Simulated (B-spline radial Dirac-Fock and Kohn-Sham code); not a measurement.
Run log: Es³⁺

ΔSCF core binding energies without Breit or QED terms, calculated with a radial B-spline solver. Keys: rel is the Hamiltonian (dirac, or spin-free x2c and nr, where L3 and M5 stand for the whole 2p and 3d shells), method is hf or an exchange,correlation pair (spin-unpolarised, also for the hole states), nuc the nuclear model, radius_factor scales its radius, rmax is the box in bohr, h the logarithmic mesh step, order the B-spline order, points the quadrature points per cell, c_factor scales the speed of light, and damp, ndamp, maxit and tol steer the iteration. The run stops when the commutator error falls below 10·tol·max(1, Z/10), or the numerical noise floor, and the energy has settled to about 1e-8 Ha; the virial ratio is −V/T.

Input (task.json):

```json
{"items": [{"Z": 99, "q": 3, "cfg": [[1, 0, 2], [2, 0, 2], [2, 1, 6], [3, 0, 2], [3, 1, 6], [3, 2, 10], [4, 0, 2], [4, 1, 6], [4, 2, 10], [4, 3, 14], [5, 0, 2], [5, 1, 6], [5, 2, 10], [5, 3, 10], [6, 0, 2], [6, 1, 6]], "A": 252, "rrms": 5.8505, "do": "settings", "holes": ["K", "L3", "M5"],
  "settings": [{"rel": "dirac", "method": "pbe,pbe", "nuc": "fermi", "radius_factor": 1.0, "rmax": 45.0, "h": 0.3, "order": 8, "points": 10, "c_factor": 1.0, "maxit": 60, "damp": 0.5, "ndamp": 3, "tol": 1e-08}]}]}
```

Command: `python xray2_run.py task.json out`

Ground-state iterations:

```
iter   energy (Ha)        error
   1   -33941.84050942  4.67e+00
   2   -33953.59989633  1.03e+00
   3   -33967.19125813  2.15e-01
   4   -33967.84912723  7.19e-02
   5   -33967.91448121  4.48e-02
   6   -33967.92929735  4.34e-03
   7   -33967.92928035  3.09e-03
   8   -33967.92948647  7.63e-04
   9   -33967.92949722  7.29e-06
  10   -33967.92949722  2.64e-07
```

The ground state converged in 10 iterations, with total energy -33967.92950 Ha, virial ratio 1.78247 and highest orbital energy -32.74 eV. ΔSCF binding energies: K (1s) 139494.2 eV, L3 (2p3/2) 20432.2 eV, M5 (3d5/2) 4383.1 eV.
